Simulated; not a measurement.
Rn61+, 25 electrons, occupied as [Ar] 3d7. Method: non-relativistic Kohn-Sham, LB94 model potential, spin-polarised, spherical densities, point nucleus; open shells are filled with parallel spins first (spin-orbit coupling, left out, can overturn this in heavy ions); relativity is left out, which matters for an element this heavy; computed with a radial shooting solver on a logarithmic mesh with Libxc functionals.

Unscreened Slater integrals over Kohn-Sham orbitals (hartree). They are taken over the spin-up orbitals.

integral,value
"F0(3d,3d)",6.2284
"F2(3d,3d)",3.2284
"F4(3d,3d)",2.0903
"F0(3d,3p)",5.6667
"F2(3d,3p)",2.7024
"G1(3d,3p)",2.7785
"G3(3d,3p)",1.8858
"F0(3d,3s)",5.4654
"G2(3d,3s)",1.9556
"F0(3p,3p)",5.3391
"F2(3p,3p)",2.6931
"F0(3p,3s)",5.1734
"G1(3p,3s)",3.2956
"F0(3s,3s)",5.0398

Derived for the open shells (J is the average intra-shell exchange parameter used in DFT+U). 3d: Racah B = F2/49 - 5 F4/441 = 0.04219 hartree, C = 35 F4/441 = 0.1659 hartree, C/B = 3.93, F4/F2 = 0.647, J = (F2 + F4)/14 = 0.3799 hartree.

Cost: the run behind this took 0.13 s on one thread (processor not recorded).
